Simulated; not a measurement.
Zero-point energy: PBE against B3LYP (VWN5) for 8 period-4 main-group species (kcal/mol; each level at its own relaxed geometries; where no basis is named, def2-TZVP; DFT functionals carry a dispersion term only where D3 is named).

```
species                                                                   quantity    PBE  B3LYP (VWN5)  PBE − B3LYP (VWN5)
------------------------------------------------------  --------------------------  -----  ------------  ------------------
Ga2(mu-H)2F4, singlet                                   harmonic zero-point energy  14.40         14.89               -0.49
Ga(Me)2Cl (SMILES [CH3][Ga]([CH3])[Cl]), singlet        harmonic zero-point energy  44.31         45.37               -1.06
[GeH5O4]+ (SMILES [OH][Ge]([OH])([OH])[OH2+]), singlet  harmonic zero-point energy  40.50         41.45               -0.95
Ga2H2O, [Ga][O][GaH2] (C2v), singlet                    harmonic zero-point energy   9.85         10.16               -0.31
Ga(Me)3 (SMILES [CH3][Ga]([CH3])[CH3]), singlet         harmonic zero-point energy  64.78         66.31               -1.53
Ge(OH)4 (SMILES [OH][Ge]([OH])([OH])[OH]), singlet      harmonic zero-point energy  33.48         34.36               -0.89
trigermane (SMILES [GeH3][GeH2][GeH3]), singlet         harmonic zero-point energy  37.70         38.74               -1.04
GaF3, singlet                                           harmonic zero-point energy   3.71          3.85               -0.15
```

Over these rows PBE lies above B3LYP (VWN5) in 0 and below it in 8. Mean signed difference -0.80 kcal/mol (median -0.92), mean absolute 0.80 kcal/mol. Range: -1.53 (Ga(Me)3 (SMILES [CH3][Ga]([CH3])[CH3]), singlet) to -0.15 (GaF3, singlet); the mean absolute value is 2.5 % of the mean B3LYP (VWN5) value.

B3LYP (VWN5) is itself an approximate functional, so these are differences between two approximations. How the rows were picked: each rests on the lowest structure that B3LYP (VWN5) found for a species, here main-group singlets alone, and only if it has the bonds drawn (isomer and cluster sets apart). 13 such values of this class stand on points that pass the checks (modes over 15 cm⁻¹, clear bonding, no singlet with degenerate open orbitals and, where defined, T1 under 0.022 for singlets or 0.03 for open shells and <S²> within 0.1 of the pure value); species with a large T1 in CCSD(T) are not taken. For 12 of them PBE reaches like points (same bonds, angles within 12°, torsions within 30°, angle sums at three-coordinate atoms within 8°) that pass too; the other 1 are left out, so the spread may be understated. These 8, one a species, are a random draw from those not tabulated elsewhere. Differences are taken before rounding.
